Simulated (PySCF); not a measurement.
HB (SMILES [BH]), singlet, geometry from GFN2-xTB.

The PySCF input:
```python
from pyscf import gto, scf, dft

mol = gto.Mole()
mol.atom = '''
    B    -0.00000000   -0.00000000   -0.19417233
    H     0.00000000    0.00000000    0.97086163
'''
mol.basis = 'def2-sv(p)'
mol.verbose = 4
mol.build()

mf = dft.RKS(mol)
mf.xc = 'pbe0'
mf.kernel()
mf.analyze()
```

**Question.** What is the computed dipole moment (PBE0/def2-SV(P) (PySCF))?

**Answer.** 1.84 D

**Question.** Estimate the HOMO-LUMO gap that PBE0/def2-SV(P) returns for this input.

**Answer.** 4.25 eV

**Question.** What is the computed nuclear repulsion energy (PBE0/def2-SV(P))?

**Answer.** 2.2711 Eh

**Question.** What HOMO energy does PBE0/def2-SV(P) give?

**Answer.** -6.52 eV

**Question.** Estimate the total energy that PBE0/def2-SV(P) returns for this input.

**Answer.** -25.2129 Eh
